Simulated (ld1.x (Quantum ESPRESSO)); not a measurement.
Building the TM potential for Au (PBE, scalar-relativistic).

| Item | Value |
| --- | --- |
| Element | Au |
| Generator | ld1.x (Quantum ESPRESSO) 7.5 |
| Type | norm-conserving Troullier–Martins (Kleinman–Bylander form) |
| Functional | PBE |
| Relativity | scalar-relativistic |
| Frozen core | [Kr] 4d10 4f14 |
| Valence charge | 19 |
| Reference configuration | 5s2 5p6 5d10 6s1 6p0 |
| Partial waves | 5s (bound): rc 0.95 bohr; 5p (bound): rc 1.00 bohr; 5d (bound): rc 1.85 bohr |
| Local potential | the d channel |
| Core correction | a·sin(br)/r model core, default radius (core density twice the valence density) |

Occupied shells without a wave of their own: 6s. They enter only through the test configuration that unscreens the potential, and ld1.x also counts them in the model core charge.

All-electron outer shells of the reference configuration (PBE, scalar-relativistic, ld1.x):

```tsv
shell	level (eV)	outermost node (bohr)	outermost maximum (bohr)
4d	-325.90	0.20	0.41
5s	-108.37	0.48	0.84
4f	-81.12	–	0.37
5p	-59.78	0.52	0.96
5d	-6.88	0.56	1.21
6s	-5.76	1.11	2.32
6p	-0.77	1.32	3.64
```

(1) Does this generation succeed?

## Answers

(1) No. ld1.x (Quantum ESPRESSO) 7.5 stopped with "run_pseudo: Errors in PS-KS equation": the pseudo-atom solver did not find the valence states with the expected number of nodes, which is the usual sign of a ghost state. Before that it printed "Warning: n=2, l=0 expected 1 nodes, found 2".

The calculation behind this lasted 1.1 s of wall time on one thread (processor not recorded).
